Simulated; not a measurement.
Two members of one family (GaN nanocrystals, H-capped) that differ in charge, which shifts all levels, computed with an electronic-structure code in the gas phase. The two geometries come from different levels. Levels of anions in sets without diffuse functions are rough. The structures are stationary points that may keep the symmetry of their start.

First: Ga9N10H26⁺, cut from wurtzite (singlet, charge 1, r2SCAN-D4/def2-SVP geometry).

```csv
atom,x (Å),y (Å),z (Å)
N1,-1.264,1.057,-2.960
Ga2,-1.180,-0.897,-3.664
N3,-0.379,3.183,-0.722
Ga4,-1.495,3.531,0.943
Ga5,-0.297,1.301,-1.295
N6,-1.154,0.217,0.051
N7,-0.184,-1.745,-2.130
Ga8,-1.234,-1.722,-0.472
N9,-0.399,2.389,2.221
Ga10,-0.316,0.473,1.770
N11,-1.300,-0.572,3.076
N12,-0.203,-2.579,0.961
Ga13,-1.220,-2.614,2.701
N14,1.519,0.709,-1.408
Ga15,1.667,-1.142,-2.089
Ga16,2.524,1.047,0.298
N17,1.500,-0.101,1.591
N18,2.493,-2.130,-0.559
Ga19,1.647,-2.043,1.250
H20,-2.253,1.308,-2.871
H21,-0.903,1.650,-3.713
H22,-2.660,-1.383,-3.650
H23,-0.214,-0.797,-4.888
H24,-0.745,3.786,-1.466
H25,0.572,3.528,-0.545
H26,-2.835,2.747,0.723
H27,-1.327,5.022,1.347
H28,-2.128,0.531,0.130
H29,-0.167,-2.730,-2.429
H30,-2.705,-2.209,-0.614
H31,-0.777,2.537,3.162
H32,0.553,2.773,2.254
H33,-2.289,-0.307,3.115
H34,-0.949,-0.439,4.028
H35,-0.187,-3.580,0.725
H36,-2.699,-3.021,2.426
H37,-0.270,-3.148,3.820
H38,2.017,1.287,-2.097
H39,2.523,-1.278,-3.379
H40,2.210,2.552,0.702
H41,3.987,0.513,0.163
H42,1.988,0.050,2.483
H43,2.578,-3.118,-0.825
H44,3.467,-1.820,-0.470
H45,2.487,-2.812,2.307
```

```json
{"level": "PBE-D4/def2-SVP", "HOMO (eV)": "-9.23", "LUMO (eV)": "-4.26", "gap (eV)": "4.98"}
{"level": "PBE-D4/def2-TZVP", "HOMO (eV)": "-9.28", "LUMO (eV)": "-4.50", "gap (eV)": "4.78"}
{"level": "r2SCAN-D4/def2-TZVP", "HOMO (eV)": "-9.58", "LUMO (eV)": "-4.14", "gap (eV)": "5.43"}
{"level": "B3LYP-D4/6-31G", "HOMO (eV)": "-10.25", "LUMO (eV)": "-3.96", "gap (eV)": "6.29"}
{"level": "PBE0-D4/def2-SVP", "HOMO (eV)": "-10.50", "LUMO (eV)": "-3.43", "gap (eV)": "7.07"}
```

Second: Ga11N10H28⁻, cut from wurtzite (singlet, charge -1, PBE-D4/def2-SVP geometry).

| atom | x (Å) | y (Å) | z (Å) |
| --- | --- | --- | --- |
| Ga1 | -3.390 | -1.826 | 1.154 |
| N2 | -2.483 | -1.184 | -0.574 |
| Ga3 | -2.386 | 2.389 | 0.026 |
| N4 | -1.405 | 3.052 | -1.688 |
| Ga5 | -1.774 | 0.703 | 2.641 |
| N6 | -2.009 | -1.274 | 2.465 |
| N7 | -1.023 | 1.230 | 0.838 |
| Ga8 | -0.727 | -0.340 | -0.231 |
| Ga9 | 0.344 | 2.180 | -2.119 |
| N10 | 0.034 | 0.233 | -1.999 |
| Ga11 | -0.281 | -2.270 | 2.320 |
| N12 | 0.433 | -1.674 | 0.525 |
| Ga13 | 0.465 | -3.293 | -0.588 |
| Ga14 | 1.757 | -0.636 | -2.423 |
| N15 | 1.433 | -2.606 | -2.300 |
| Ga16 | 0.648 | 2.152 | 1.177 |
| N17 | 1.498 | 2.554 | -0.591 |
| N18 | 1.828 | 0.708 | 1.934 |
| Ga19 | 2.199 | -0.942 | 0.842 |
| Ga20 | 3.331 | 1.757 | -0.795 |
| N21 | 2.879 | -0.198 | -0.889 |
| H22 | -4.717 | -0.953 | 1.281 |
| H23 | -3.482 | -3.410 | 1.015 |
| H24 | -3.114 | -0.507 | -1.029 |
| H25 | -2.366 | -2.000 | -1.192 |
| H26 | -3.584 | 1.539 | -0.618 |
| H27 | -2.662 | 3.734 | 0.825 |
| H28 | -2.047 | 2.956 | -2.489 |
| H29 | -1.256 | 4.068 | -1.600 |
| H30 | -3.191 | 1.417 | 2.822 |
| H31 | -0.623 | 0.988 | 3.728 |
| H32 | -2.384 | -1.562 | 3.384 |
| H33 | 0.840 | 2.677 | -3.544 |
| H34 | -0.632 | -0.020 | -2.745 |
| H35 | -0.551 | -3.843 | 2.255 |
| H36 | 0.730 | -1.707 | 3.437 |
| H37 | -0.986 | -3.640 | -1.175 |
| H38 | 1.437 | -4.432 | -0.057 |
| H39 | 2.328 | -0.288 | -3.864 |
| H40 | 0.901 | -2.922 | -3.123 |
| H41 | 2.337 | -3.096 | -2.376 |
| H42 | 0.656 | 3.461 | 2.069 |
| H43 | 1.673 | 3.571 | -0.585 |
| H44 | 1.364 | 0.381 | 2.801 |
| H45 | 2.723 | 1.126 | 2.226 |
| H46 | 3.320 | -1.851 | 1.496 |
| H47 | 3.968 | 2.227 | -2.181 |
| H48 | 4.156 | 2.024 | 0.555 |
| H49 | 3.792 | -0.653 | -1.041 |

**Question.** Estimate how these quantities change from the first to the second (second minus first).

**Answer.** 
```csv
level,Δ HOMO (eV),Δ LUMO (eV),Δ gap (eV)
PBE-D4/def2-SVP,6.40,5.99,-0.41
PBE-D4/def2-TZVP,6.31,5.81,-0.50
r2SCAN-D4/def2-TZVP,6.33,5.83,-0.49
B3LYP-D4/6-31G,6.41,5.85,-0.56
PBE0-D4/def2-SVP,6.45,5.99,-0.45
```

Timing: 14 timed runs behind this (inputs of 45 to 49 atoms) needed 4.2 to 43 s of wall time each (median 18 s), on one NVIDIA H100 GPU, with 4 to 5 threads of AMD EPYC 7R13. Of these: PBE-D4/def2-TZVP single point (2 runs, 45 to 49 atoms), 8 to 17 s each on one NVIDIA H100 GPU, with 4 to 5 threads; PBE-D4/def2-SVP single point (2 runs, 45 to 49 atoms), 4.2 to 22 s each on one NVIDIA H100 GPU, with 4 to 5 threads; B3LYP-D4/6-31G single point (2 runs, 45 to 49 atoms), 4.3 to 23 s each on one NVIDIA H100 GPU, with 4 to 5 threads; r2SCAN-D4/def2-TZVP single point (2 runs, 45 to 49 atoms), 9 to 19 s each on one NVIDIA H100 GPU, with 4 to 5 threads; PBE-D4/def2-SVP relaxation (49 atoms), 23 s on one NVIDIA H100 GPU, with 4 threads; r2SCAN-D4/def2-SVP relaxation (45 atoms), 43 s on one NVIDIA H100 GPU, with 5 threads. Launch command of the longest: `dft run in.yaml --threads 5 --pin off --events-out ev --progress --plain --max-ram 66560MiB --backend cuda --devices 0, --max-vram 37GiB`. Each time covers all that its run computed. The hosts and some GPUs were shared, so the times are rough. The program was a development build.
